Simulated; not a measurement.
A set of 12 reactions (group exchange), with CCSD(T)/CBS values in kJ/mol:

| reaction | ΔE |
| --- | --- |
| `C=CB(C)Cl` + SiH₄ → `C=CB(C)[SiH3]` + HCl | 124.0 |
| `C=NP[SiH3]` + SiH₄ → `[SiH3]P[SiH3]` + `C=N` | -59.3 |
| `[OH][Ge]([OH])([OH])[SiH3]` + CH₄ → `[CH3][Ge]([OH])([OH])[SiH3]` + H₂O | 55.3 |
| `B[Si](F)(F)[SiH3]` + `C=C` → `C=C[Si](F)(F)[SiH3]` + BH₃ | -36.3 |
| `[F][AlH][SeH]` + `CC(I)CI` → `C[Se][AlH][F]` + `ICCI` | 22.7 |
| `CC(=S)CF` + BH₃ → `BCC(C)=S` + H–F | -107.0 |
| `CO[Si](N)(F)F` + `C=C` → `C=C[Si](N)(F)OC` + H–F | 149.2 |
| `N[C](=O)[GeH2][OH]` + `C[SiH2]O` → `C[SiH](O)[GeH2][OH]` + `NC=O` | -17.4 |
| `N=C[SiH2]F` + `N[SiH3]` → `N=C[SiH2][SiH2]N` + H–F | 121.5 |
| `N=C(F)C=O` + CH₄ → `CC(=N)C=O` + H–F | -21.3 |
| `C[Si](F)(F)C=O` + `C=[N][SnH3]` → `C[Si](F)(F)[SnH3]` + `C=NC=O` | -45.6 |
| `CB[SiH2]O` + BH₃ → `BB[SiH2]O` + CH₄ | -38.6 |

Isolated molecules relaxed with PBE0-D4/def2-TZVP; ΔE leaves out vibrations. CBS: MP2 limit from def2 TZ/QZ plus the TZ coupled-cluster correction, frozen cores. This one scheme is used for every species. DFT in def2-TZVPP. B3LYP here is the variant with VWN-RPA as its local correlation; programs differ in this. Elements past krypton have def2 core potentials. For Ge, I, Se, Sn outer-core shells are correlated without core-valence functions, which leaves a few kJ/mol of doubt a bond. Scalar relativity is left out up to krypton. One conformer a species, not always the lowest. Close contacts that the SMILES don't draw, and that count in the energies: H···B 1.34 Å in `BB[SiH2]O`.

Give the mean, mean absolute and largest difference (level minus CCSD(T)/CBS, kJ/mol) for: PBE-D4, r2SCAN-D4, PBE0-D4, B2PLYP, PBE, B3LYP, MP2/def2-TZVPP, SCS-MP2/def2-TZVPP, CCSD/def2-TZVPP, CCSD(T)/def2-TZVPP, MP2/def2-QZVPP, HF/CBS(def2), MP2/CBS(def2), CCSD/CBS(def2). (Best estimate.)

Computed: 
| level | mean | mean absolute | largest |
| --- | --- | --- | --- |
| PBE-D4 | -5.5 | 12.0 | -30.3 |
| r2SCAN-D4 | 1.8 | 8.1 | 23.9 |
| PBE0-D4 | -4.4 | 8.1 | -20.8 |
| B2PLYP | 6.7 | 8.5 | 17.1 |
| PBE | -2.9 | 11.9 | -29.3 |
| B3LYP | 8.5 | 12.4 | 25.7 |
| MP2/def2-TZVPP | 0.2 | 3.8 | -9.0 |
| SCS-MP2/def2-TZVPP | 5.9 | 7.4 | 17.2 |
| CCSD/def2-TZVPP | 4.5 | 4.8 | 20.7 |
| CCSD(T)/def2-TZVPP | 2.2 | 2.5 | 6.3 |
| MP2/def2-QZVPP | -0.9 | 4.4 | -9.1 |
| HF/CBS(def2) | 21.4 | 23.8 | 93.3 |
| MP2/CBS(def2) | -2.0 | 4.7 | -11.4 |
| CCSD/CBS(def2) | 2.3 | 2.9 | 14.3 |

The largest T1 diagnostic in the set is 0.016, for `C=NC=O` (customary mark 0.02).

CCSD(T)/CBS is a level of theory with its own doubt, and the functionals carry their triple-zeta basis error, so these figures describe this set and don't rank the functionals.

Wall-clock times of runs on species here (2 to 15 atoms): PBE-D4/def2-TZVPP single point (39 runs), 0.2 to 17 s each on 2 to 4 threads, plus one NVIDIA H100 GPU for 5 of the runs; r2SCAN-D4/def2-TZVPP single point (39 runs), 0.45 to 23 s each on 2 to 4 threads, plus one NVIDIA H100 GPU for 5 of the runs; PBE0-D4/def2-TZVP relaxation (39 runs), 0.65 s to 2.6 min each on 2 to 4 threads, plus one NVIDIA H100 GPU for 7 of the runs; PBE0-D4/def2-TZVP vibrational analysis (29 runs), 0.8 s to 5.7 min each on 2 to 4 threads, plus one NVIDIA H100 GPU for one of the runs. They ran on various AMD EPYC, Arm Neoverse and Intel Xeon processors (where recorded). Some hosts and some GPUs were shared with other jobs. The program was a development build.
